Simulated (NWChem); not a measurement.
System: AlH₄OF; SMILES of its parts O.[F][AlH2]

Here is an NWChem input.

```
start job
memory heap 200 mb stack 900 mb global 1100 mb
geometry units angstroms noautosym nocenter noautoz
  Al     0.691948    -0.216449     0.036932
  H      1.450695    -0.322727     1.425106
  H      1.431286     0.044885    -1.352358
  F     -0.770281    -1.081226    -0.066935
  O     -0.436612     1.450195     0.134685
  H     -1.315806     1.036854     0.080629
  H     -0.361575     2.048397    -0.621035
end
basis spherical
  Al library def2-svp
  H library def2-svp
  F library def2-svp
  O library def2-svp
end
dft
  xc b3lyp
  iterations 150
  mulliken
end
task dft energy
esp
  recalculate
  probe 0.07
  range 0.3
  factor 1.0
  spacing 0.02
end
task esp
```

Geometry: optimised at PBE0/def2-SVP.

Atomic charges in e: unrestrained fits to the electrostatic potential beside Mulliken populations; buried atoms are poorly determined by the fit.

Atoms are numbered as in the input.

Give the results of this calculation. (B3LYP/def2-SVP.) Quantities: ESP Al1; Mulliken Al1; ESP F4; Mulliken F4; ESP O5; Mulliken O5; relative RMS misfit of the potential (%).


- ESP Al1: 0.86
- Mulliken Al1: 0.71
- ESP F4: -0.47
- Mulliken F4: -0.44
- ESP O5: -0.60
- Mulliken O5: -0.22
- relative RMS misfit of the potential (%): 17
